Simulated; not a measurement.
Reaction (ligand exchange at the In–Cl bond): `[F][InH][Cl]` + `N#CO` → `N#C[O][InH][F]` + HCl

Computed with an electronic-structure code on PBE0-D4/def2-TZVP structures; ΔE is electronic, products minus reactants. CCSD(T)/CBS adds triple-zeta CCSD(T) − MP2 to the extrapolated MP2 energy (def2 sets, frozen cores). This one scheme is used for every species. Functionals use def2-TZVPP. B3LYP here is the variant with VWN-RPA as its local correlation; programs differ in this. Elements past krypton have def2 core potentials. For In outer-core shells are correlated without core-valence functions, which leaves a few kJ/mol of doubt a bond. Each species was taken in one conformer, which may not be the lowest.

`[F][InH][Cl]`:

```xyz
4

F     0.690    1.383   -1.064
In   -0.197    0.021   -0.007
Cl    1.386   -1.355    0.947
H    -1.879   -0.050    0.124
```

`N#CO`:

```xyz
4

N    -1.282   -0.966    0.188
C    -0.454   -0.176    0.048
O     0.422    0.757   -0.112
H     1.314    0.386   -0.124
```

`N#C[O][InH][F]`:

Cartesian coordinates in Å:
```
N -1.140 0.180 -2.462
C -0.380 -0.122 -1.642
O 0.477 -0.474 -0.775
In 0.455 -0.024 1.200
F -1.109 1.041 1.516
H 1.697 -0.601 2.164
```

HCl:

Cartesian coordinates in Å:
```
Cl 0.583 -0.062 -0.255
H -0.583 0.062 0.255
```

**Question.** Is it downhill or uphill in electronic energy at CCSD(T)/CBS, and by how much? (Estimate.)

**Answer.** The program gave: Uphill: ΔE = +0.51 eV.

**Question.** What do these levels give: B3LYP-D4, PBE, MP2/def2-SVP, MP2/def2-TZVPP, CCSD/def2-TZVPP, CCSD(T)/def2-TZVPP? (An estimate is asked.)

**Answer.** The program gave: B3LYP-D4 0.51, PBE 0.54, MP2/def2-SVP 0.48, MP2/def2-TZVPP 0.50, CCSD/def2-TZVPP 0.51, CCSD(T)/def2-TZVPP 0.49 eV.

Largest T1 diagnostic among the species: 0.017.

In def2-TZVPP, CCSD(T) changes the Hartree–Fock value by −0.13 eV (the triples alone add −0.02 eV) and MP2 changes it by −0.13 eV. Leaving LDA and LC-ωPBE aside and taking each functional with its dispersion term where it has one, the values, not all of them listed here, spread over 0.13 eV, from BLYP-D4 to HSE06-D4.

Wall-clock times of runs on species here (2 to 6 atoms): BLYP-D4/def2-TZVPP single point (4 runs), 0.2 to 2.7 s each; CCSD(T)/def2-SVP single point (4 runs), 0.1 to 8 s each; B3LYP-D4/def2-TZVPP single point (4 runs), 0.25 to 6 s each; LC-wPBE/def2-TZVPP single point (2 runs), 1.2 to 3.2 s each; PBE0-D4/def2-TZVP relaxation (4 runs), 0.65 to 42 s each; PBE0-D4/def2-TZVP vibrational analysis (4 runs), 1.5 s to 2.2 min each. They ran on 2 threads of AMD EPYC 7R13 or Arm Neoverse V1 (where recorded). Some hosts were shared, so the times are rough. The program was a development build.
